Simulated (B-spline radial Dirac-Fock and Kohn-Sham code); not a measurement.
Form factor and incoherent scattering function of Ra³⁸⁺

System: the Ra³⁸⁺ ion in the configuration 1s2 2s2 2p6 3s2 3p6 3d10 4s2 4p6 4d10 4f4.

The computed values come from a radial finite-basis atomic code: configuration-average Dirac-Fock orbitals. f₀ is the Fourier transform of the spherical electron density, S the Waller-Hartree incoherent function, and s = sin θ/λ.

```csv
s (Å⁻¹),f₀,S
0,50.000,0.000
0.05,49.936,0.049
0.1,49.746,0.194
0.15,49.430,0.433
0.2,48.994,0.763
0.25,48.442,1.176
0.3,47.780,1.668
0.35,47.016,2.230
0.4,46.157,2.854
0.45,45.214,3.531
0.5,44.196,4.252
0.6,41.975,5.793
0.7,39.581,7.412
0.8,37.095,9.054
0.9,34.597,10.679
1,32.155,12.260
1.1,29.825,13.781
1.2,27.648,15.238
1.4,23.856,17.959
1.6,20.858,20.451
1.8,18.581,22.740
2,16.872,24.836
2.5,14.007,29.234
3,11.828,32.548
3.5,9.820,35.078
4,8.098,37.089
5,5.874,40.143
6,4.830,42.358
```

f₀ starts at the number of electrons, 50, and has fallen to half at s ≈ 1.34 Å⁻¹. The sum of ⟨r²⟩ over the electrons is 3.465 bohr².
